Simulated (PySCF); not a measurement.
Gas-phase reaction: 2 GeF2 + 2 C2H5F = 2 GeHF3 + C4H8 (1-butene)

Method: PySCF energies plus ideal-gas RRHO corrections (1 bar). S°(298 K) at PBE0/def2-TZVP differs from the NASA 1993 table for C4H8 (1-butene) (-15 J/mol/K); whether the harmonic model or the table's entry is off was not settled. † marks an energy on the PBE0/def2-TZVP geometry and frequencies. CCSD(T) freezes the core. All species are closed-shell singlets. B3LYP is the form with VWN-RPA correlation. Ge: all electrons, no relativistic terms. GeHF3: computed as isolated molecules; such fragments, hydroxides, amides, oligomers or adducts are transient or little studied in the gas. CCSD(T) isn't extrapolated to the basis-set limit. The harmonic model lacks anharmonicity and excited electronic states, which grow with temperature; levels with a mode under 35 cm⁻¹ are left out. Internal rotation in C2H5F, C4H8 (1-butene) is treated as a harmonic vibration of one conformer, which makes the entropy rough.

ΔH° and ΔS° at 298 K: B3LYP/def2-TZVP† -124 kJ, -187 J/K; BLYP/def2-TZVP† -87 kJ, -187 J/K; CCSD(T)/def2-SVP† -209 kJ, -187 J/K.

Problem. With the heat capacities included, give log10 K (1 bar) at 800, 1000, 1200, 1400, 2500 K from B3LYP/def2-TZVP†, BLYP/def2-TZVP†, CCSD(T)/def2-SVP†.

Solution. 
| T (K) | B3LYP/def2-TZVP† | BLYP/def2-TZVP† | CCSD(T)/def2-SVP† |
|---|---|---|---|
| 800 | -1.3 | -3.7 | 4.3 |
| 1000 | -2.7 | -4.6 | 1.8 |
| 1200 | -3.6 | -5.2 | 0.1 |
| 1400 | -4.2 | -5.6 | -1.0 |
| 2500 | -5.7 | -6.5 | -3.9 |
